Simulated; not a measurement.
`[AlH2]/[N]=C\[SiH3]`. Total charge 0; spin multiplicity 1.

```xyz
10

Al   -1.568    0.972   -1.625
N    -0.331   -0.020   -0.882
C     0.542   -0.694   -0.297
Si    1.008   -0.423    1.529
H    -1.091    2.306   -2.323
H    -3.053    0.440   -1.547
H     1.083   -1.490   -0.844
H     0.774   -1.680    2.290
H     2.456   -0.090    1.625
H     0.180    0.680    2.074
```

(1) What are the harmonic wavenumbers in cm⁻¹ at PBE0-D4/def2-TZVP (finite differences of forces, unscaled)? (An estimate is asked.)

(2) Is this a minimum?

(3) Give the ideal-gas thermochemistry at 298.15 K and 1 bar (rigid rotor, harmonic oscillator; point group Cs, symmetry number 1).

## Answers

(1) The program gave: 62, 79, 185, 264, 303, 509, 535, 549, 568, 715, 747, 764, 883, 903, 935, 939, 1345, 1816, 1946, 1954, 2214, 2221, 2249, 2909.

(2) Yes, all 24 modes are real.

(3) Zero-point energy 153.1 kJ/mol; H(298) − E = 174.4 kJ/mol; entropy 347.2 J/(mol·K), of which translation 164.6, rotation 110.5, vibration 72.1; G(298) − E = 70.9 kJ/mol. Modes under 100 cm⁻¹ are hindered rotations or soft bends, so the harmonic entropy is rough.

Wall-clock times of runs on this molecule (10 atoms): PBE0-D4/def2-TZVP relaxation, 1.7 min; PBE0-D4/def2-TZVP vibrational analysis, 2.8 min. They ran on 2 threads of Arm Neoverse V1. The hosts were shared, so the times are rough. The program was a development build.
